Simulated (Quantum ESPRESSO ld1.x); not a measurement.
The run below uses ld1.x (Quantum ESPRESSO 7.5).

```
 &input
    atom='Pd',
    iswitch=1,
    rel=2,
    dft='PBESOL',
    config='[Kr] 4d7 5d1 5s0 5p0',
    rel_dist='energy',
    lsmall=.true.,
    prefix='ld1',
    max_out_wfc=37,
    file_charge='ld1.rho',
 /
```

Command: `OMP_NUM_THREADS=1 ld1.x < ld1.in > ld1.out`

It prints (banner and zero overlaps left out):

```
     Program LD1 v.7.5 starts

     --------------------------- All-electron run ----------------------------

     dirac relativistic calculation

     atomic number is 46.00
     dft =PBESOL   lsd =0 sic =0 latt =0  beta=0.20 tr2=1.0E-14
     Exchange-correlation= PBESOL
                           (   1   4  10   8   0   0   0)
     mesh =2055 r(mesh) =  99.81901 a.u. xmin = -8.00 dx = 0.00800
     1 Ry =  13.60569312 eV, c = 137.03599908

     n l j   nl                  e(Ry)          e(Ha)          e(eV)
     Spin orbit split results
     1 0 0.5 1S 1( 2.00)     -1776.7122      -888.3561    -24173.4016
     2 0 0.5 2S 1( 2.00)      -261.5401      -130.7700     -3558.4341
     2 1 0.5 2P 1( 2.00)      -242.8139      -121.4070     -3303.6521
     2 1 1.5 2P 1( 4.00)      -231.1090      -115.5545     -3144.3980
     3 0 0.5 3S 1( 2.00)       -49.2184       -24.6092      -669.6499
     3 1 0.5 3P 1( 2.00)       -41.8293       -20.9147      -569.1173
     3 1 1.5 3P 1( 4.00)       -39.7884       -19.8942      -541.3486
     4 0 0.5 4S 1( 2.00)        -8.7430        -4.3715      -118.9546
     4 1 0.5 4P 1( 2.00)        -6.4361        -3.2180       -87.5670
     4 1 1.5 4P 1( 4.00)        -6.0978        -3.0489       -82.9650
     3 2 1.5 3D 1( 4.00)       -26.6965       -13.3483      -363.2248
     3 2 2.5 3D 1( 6.00)       -26.2893       -13.1447      -357.6847
     4 2 1.5 4D 1( 4.00)        -2.5813        -1.2907       -35.1206
     4 2 2.5 4D 1( 3.00)        -2.5392        -1.2696       -34.5477
     5 2 1.5 5D 1( 1.00)        -0.6983        -0.3491        -9.5004
     5 2 2.5 5D 1( 0.00)        -0.6948        -0.3474        -9.4534
     5 0 0.5 5S 1( 0.00)        -1.7860        -0.8930       -24.2994
     5 1 0.5 5P 1( 0.00)        -1.3027        -0.6514       -17.7242
     5 1 1.5 5P 1( 0.00)        -1.2653        -0.6326       -17.2147
     Averaged results
     1 0     1S 1( 2.00)     -1776.7122      -888.3561    -24173.4016
     2 0     2S 1( 2.00)      -261.5401      -130.7700     -3558.4341
     2 1     2P 1( 6.00)      -235.0106      -117.5053     -3197.4827
     3 0     3S 1( 2.00)       -49.2184       -24.6092      -669.6499
     3 1     3P 1( 6.00)       -40.4687       -20.2344      -550.6048
     4 0     4S 1( 2.00)        -8.7430        -4.3715      -118.9546
     4 1     4P 1( 6.00)        -6.2106        -3.1053       -84.4990
     3 2     3D 1(10.00)       -26.4522       -13.2261      -359.9008
     4 2     4D 1( 7.00)        -2.5561        -1.2780       -34.7768
     5 2     5D 1( 1.00)        -0.6962        -0.3481        -9.4722
     5 0     5S 1( 0.00)        -1.7860        -0.8930       -24.2994
     5 1     5P 1( 0.00)        -1.2777        -0.6389       -17.3845

     final scf error:  7.7E-15 reached in  27 iterations

     Etot =  -10085.144566 Ry,   -5042.572283 Ha, -137215.382066 eV

     Ekin =   10533.833011 Ry,    5266.916505 Ha,  143320.099351 eV
     Encl =  -24345.632362 Ry,  -12172.816181 Ha, -331239.202806 eV
     Eh   =    4007.694192 Ry,    2003.847096 Ha,   54527.457305 eV
     Exc  =    -281.039406 Ry,    -140.519703 Ha,   -3823.735916 eV

     normalization and overlap integrals

     s(1S/1S) =  1.000000  <r> =   0.0319  <r2> =    0.0014  r(max) =   0.0207
     s(2S/2S) =  1.000000  <r> =   0.1380  <r2> =    0.0225  r(max) =   0.1166
     s(2P/2P) =  1.000000  <r> =   0.1172  <r2> =    0.0169  r(max) =   0.0910
     s(2P/2P) =  1.000000  <r> =   0.1221  <r2> =    0.0182  r(max) =   0.0947
     s(3S/3S) =  1.000000  <r> =   0.3793  <r2> =    0.1647  r(max) =   0.3435
     s(3P/3P) =  1.000000  <r> =   0.3714  <r2> =    0.1605  r(max) =   0.3274
     s(3P/3P) =  1.000000  <r> =   0.3822  <r2> =    0.1697  r(max) =   0.3380
     s(4S/4S) =  1.000000  <r> =   0.9383  <r2> =    0.9968  r(max) =   0.8482
     s(4P/4P) =  1.000000  <r> =   1.0049  <r2> =    1.1545  r(max) =   0.8899
     s(4P/4P) =  1.000000  <r> =   1.0341  <r2> =    1.2223  r(max) =   0.9115
     s(3D/3D) =  1.000000  <r> =   0.3556  <r2> =    0.1510  r(max) =   0.2812
     s(3D/3D) =  1.000000  <r> =   0.3591  <r2> =    0.1539  r(max) =   0.2835
     s(4D/4D) =  1.000000  <r> =   1.3044  <r2> =    2.0129  r(max) =   1.0527
     s(4D/4D) =  1.000000  <r> =   1.3179  <r2> =    2.0549  r(max) =   1.0612
     s(5D/5D) =  1.000000  <r> =   4.4069  <r2> =   21.7851  r(max) =   4.0043
     s(5D/5D) =  1.000000  <r> =   4.4294  <r2> =   22.0035  r(max) =   4.0043
     s(5S/5S) =  1.000000  <r> =   2.4612  <r2> =    6.8259  r(max) =   2.1801
     s(5P/5P) =  1.000000  <r> =   2.9156  <r2> =    9.6137  r(max) =   2.5177
     s(5P/5P) =  1.000000  <r> =   2.9949  <r2> =   10.1331  r(max) =   2.5996

     ------------------------ End of All-electron run ------------------------
```

Run on one thread of a shared host, so times are rough (Intel(R) Xeon(R) Processor @ 2.60GHz): 0.81 s of CPU time, 0.84 s wall, 27 iterations on 2055 mesh points.
